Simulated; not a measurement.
C₂H₆GaNSi, SMILES `C#[C][Ga]([NH2])[SiH3]`, relaxed with RKS PBE0-D4/def2-TZVP in the Gaussian-basis code of the program from a GFN2-xTB geometry. The force threshold is 0.005 eV/Å; the program also tests the step.

The species carries charge 0 and has multiplicity 1.

Start:

```xyz
11

C    -1.545   -2.649   -0.741
C    -1.022   -1.566   -0.601
Ga   -0.077    0.133   -0.218
N    -0.272    1.286   -1.624
Si    1.188    0.670    1.739
H    -2.016   -3.582   -0.890
H     0.098    2.226   -1.710
H    -0.786    1.071   -2.472
H     2.372   -0.195    1.878
H     0.394    0.541    2.974
H     1.666    2.065    1.664
```

(1) By how much does the energy fall, and how many steps does the optimiser take? (An estimate is asked.)

(2) Which bonds change most? (Best estimate.)

(3) Give the relaxed structure. (An estimate is asked.)

Answers

(1) Computed: 0.07 eV, in 10 steps, 1 of them rejected.

(2) Computed: C2–Ga3 from 1.982 to 1.920 Å; Ga3–N4 from 1.829 to 1.810 Å; Si5–H10 from 1.473 to 1.488 Å; Si5–H9 from 1.474 to 1.489 Å.

(3) Computed: 
```xyz
11

C    -1.507   -2.631   -0.697
C    -0.969   -1.556   -0.566
Ga   -0.088    0.124   -0.272
N    -0.273    1.309   -1.628
Si    1.164    0.661    1.693
H    -1.983   -3.577   -0.818
H     0.124    2.233   -1.630
H    -0.791    1.115   -2.469
H     2.325   -0.259    1.839
H     0.315    0.525    2.908
H     1.681    2.056    1.640
```

Wall-clock times of runs on this molecule (11 atoms): PBE0-D4/def2-TZVP relaxation, 24 s; PBE0-D4/def2-TZVP vibrational analysis, 51 s. They ran on one NVIDIA H100 GPU, with 2 threads of AMD EPYC 7R13. The hosts and some GPUs were shared, and the program was a development build.
